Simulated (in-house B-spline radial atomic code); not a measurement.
Radial electron density of Fm+, [Rn] 5f12 7s1. Method: scalar-relativistic (X2C) CAM-B3LYP, spin-polarised, spherical fractional occupations, Fermi nucleus of rms radius 5.88517 fm. Calculated with a B-spline radial code for spherical atoms.

Caution: exact exchange at fractional occupations of open shells leaves self-interaction of up to several eV.

One-electron X2C: radii and densities carry no picture-change correction, so inner-shell <1/r> comes out high (for 1s by about 2 % at Z = 33, 5 % at 54, 10 % at 75, 30 % at 118) and <r> low.

Columns: r (bohr), 4πr²n(r) (electrons per bohr), bar.

```
  0.0002     10.9 ##
0.000253    14.37 ###
 0.00032    18.73 ####
0.000404    24.13 #####
0.000511     30.9 #######
0.000646    39.22 #########
0.000817    49.36 ###########
 0.00103    61.31 #############
 0.00131    75.83 #################
 0.00165    91.61 ####################
 0.00209    109.1 ########################
 0.00264    126.8 ############################
 0.00334    143.3 ###############################
 0.00422    156.1 ##################################
 0.00533    162.9 ####################################
 0.00674    161.9 ###################################
 0.00852    152.9 #################################
  0.0108    139.4 ##############################
  0.0136    129.5 ############################
  0.0172    131.9 #############################
  0.0218    152.2 #################################
  0.0275      182 ########################################
  0.0348    201.6 ############################################
   0.044    192.8 ##########################################
  0.0556    166.5 ####################################
  0.0703    159.6 ###################################
  0.0889    184.5 ########################################
   0.112    195.4 ###########################################
   0.142    157.9 ##################################
    0.18      126 ############################
   0.227      141 ###############################
   0.287    139.6 ##############################
   0.363    90.32 ####################
   0.459    55.34 ############
    0.58    51.84 ###########
   0.734    44.35 ##########
   0.928    29.86 #######
    1.17    19.51 ####
    1.48    12.06 ###
    1.87    6.075 #
    2.37    2.408 #
       3   0.9182 
    3.79    0.401 
    4.79   0.1568 
    6.06  0.03966 
    7.66 0.005373 
    9.68 0.0003272 
    12.2 7.674e-06
```

On this grid the curve has 4 maxima, near 0.00533, 0.0348, 0.112, 0.227 bohr.

The 7s up radial function P(r) = rR(r), positive near the nucleus:

| r (bohr) | P |
| --- | --- |
| 0.0002 | 0.0174 |
| 0.00032 | 0.02278 |
| 0.000511 | 0.02916 |
| 0.000817 | 0.03663 |
| 0.00131 | 0.04485 |
| 0.00209 | 0.05254 |
| 0.00334 | 0.05722 |
| 0.00533 | 0.05401 |
| 0.00852 | 0.03589 |
| 0.0136 | -0.002255 |
| 0.0218 | -0.05147 |
| 0.0348 | -0.06827 |
| 0.0556 | 0.001269 |
| 0.0889 | 0.09452 |
| 0.142 | 0.001322 |
| 0.227 | -0.13 |
| 0.363 | 0.1043 |
| 0.58 | 0.09539 |
| 0.928 | -0.2792 |
| 1.48 | -0.02458 |
| 2.37 | 0.5227 |
| 3.79 | 0.5532 |
| 6.06 | 0.1963 |
| 9.68 | 0.01803 |

Time and hardware: the run behind this took 6.8 s on one thread (processor not recorded).
